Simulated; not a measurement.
`C[SiH2][GeH2][F]` + HCl → `[F][GeH2][Cl]` + `C[SiH3]` at 700 K and 1 bar (cleavage of the Ge–Si bond).

Computed with an electronic-structure code on PBE0-D4/def2-TZVP structures; ΔE is electronic, products minus reactants. CCSD(T)/CBS is the MP2 limit (def2-TZVPP, def2-QZVPP) plus CCSD(T) − MP2 in def2-TZVPP, frozen cores. This one scheme is used for every species. For Ge outer-core shells are correlated without core-valence functions, which leaves a few kJ/mol of doubt a bond. Scalar relativity is left out up to krypton. Each species was taken in one conformer, which may not be the lowest.

```csv
species,CCSD(T)/CBS energy (Eh),H − E (kJ/mol),S (J/(mol·K))
`C[SiH2][GeH2][F]`,-2507.28809,272.6,491.6
HCl,-460.38127,38.4,211.8
`[F][GeH2][Cl]`,-2636.95386,96.6,360.2
`C[SiH3]`,-330.73916,210.8,332.0
```

H − E and S are ideal-gas, rigid-rotor, harmonic terms from PBE0-D4/def2-TZVP, for one conformer and one mirror image of each species. 1 Eh = 2625.50 kJ/mol, R = 8.31446 J/(mol·K).

Problem. By hand: ΔE, ΔH, ΔS and ΔG.

Solution. ΔE = (-2636.95386) + (-330.73916) − (-2507.28809) − (-460.38127) = -0.02366 Eh = -62.1 kJ/mol. Δ(H − E) = 96.6 + 210.8 − 272.6 − 38.4 = -3.6, so ΔH = -65.7 kJ/mol. ΔS = 360.2 + 332.0 − 491.6 − 211.8 = -11.2 J/(mol·K). ΔG = -65.7 − 700 × (-11.2)/1000 = -57.9 kJ/mol.

Problem. By hand: the equilibrium constant, and the temperature at which ΔG would vanish if ΔH and ΔS stayed fixed.

Solution. log₁₀ K = −ΔG/(RT ln 10) = 4.3. ΔG = 0 at ΔH/ΔS = 5866 K, far beyond where these terms or the molecules hold.

The number of gas molecules stays the same, so ΔS is small and ΔH decides. A doubt of 5 kJ/mol in ΔE shifts log₁₀ K by 0.4 here. Other conformers and mirror images would add mixing entropy, several J/(mol·K) or more a flexible species. Modes under 60 cm⁻¹, often nearly free rotors, make the harmonic entropy too high. These are equilibria of isolated gas molecules and say nothing of rates. Largest T1 diagnostic: 0.012 (customary marks: 0.02 for closed shells, 0.045 for open ones).

Wall times of runs on species here (2 to 11 atoms): CCSD(T)/def2-QZVPP single point, 0.95 s on 2 threads; PBE0-D4/def2-TZVPP single point (4 runs), 0.2 to 2.8 s each on 2 to 4 threads; CCSD(T)/def2-TZVPP single point (4 runs), 0.25 s to 2.6 min each on 2 to 4 threads; PBE0-D4/def2-TZVP relaxation (4 runs), 0.65 to 41 s each on 2 to 4 threads; MP2/def2-QZVPP single point (2 runs), 9.5 to 20 s each on 2 to 4 threads; PBE0-D4/def2-TZVP vibrational analysis (4 runs), 1.5 s to 2.4 min each on 2 to 4 threads. The processor was Arm Neoverse V2 (where recorded). Some hosts were shared, so the times are rough. The program was a development build.
